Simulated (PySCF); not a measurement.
**A small calculation by hand: chemical shift, span and skew from a shielding tensor**

Ga(F)2(OH)(SH2) (F₂GaH₃OS), SMILES S.[OH][Ga]([F])[F] (of its parts, which are bonded in the computed structure), neutral, multiplicity 1. Atoms are numbered in the order given.

```xyz
8

Ga     0.4257     0.1833    -0.2072
F      0.9970     1.5404     0.7435
F      1.1991    -1.3662     0.1028
O     -0.2641     0.4607    -1.8283
H     -0.1675     1.3702    -2.1288
S     -1.7062    -0.6031     0.9289
H     -2.2398    -0.8235    -0.2954
H     -1.1441    -1.8329     0.9958
```
Charge 0, spin multiplicity 1.

Geometry optimised at PBE0-D3(BJ)/def2-SVP. One conformer was computed; it need not be the lowest.

GIAO shieldings from PBE/pcSseg-1 (PySCF), non-relativistic, no solvent. The symmetric part of the tensor of F2 has the principal values 263.1, 312.0, 415.7 ppm. The same nucleus in CFCl3 has σ = 133.6 ppm at this level (PySCF, at its B3LYP-D3(BJ)/def2-TZVP geometry).

Work out the isotropic shielding, the ¹⁹F shift against CFCl3, the span and the skew.


σ(iso) = (σ11 + σ22 + σ33)/3 = 330.3 ppm. δ = σ(ref) − σ(iso) = 133.6 − (330.3) = -196.7 ppm.
Span Ω = σ33 − σ11 = 152.6 ppm. Skew κ = 3(σ(iso) − σ22)/Ω = 0.36. Tumbling in solution averages the tensor to δ; in a static solid the shielding alone would spread this spin-1/2 line over Ω.
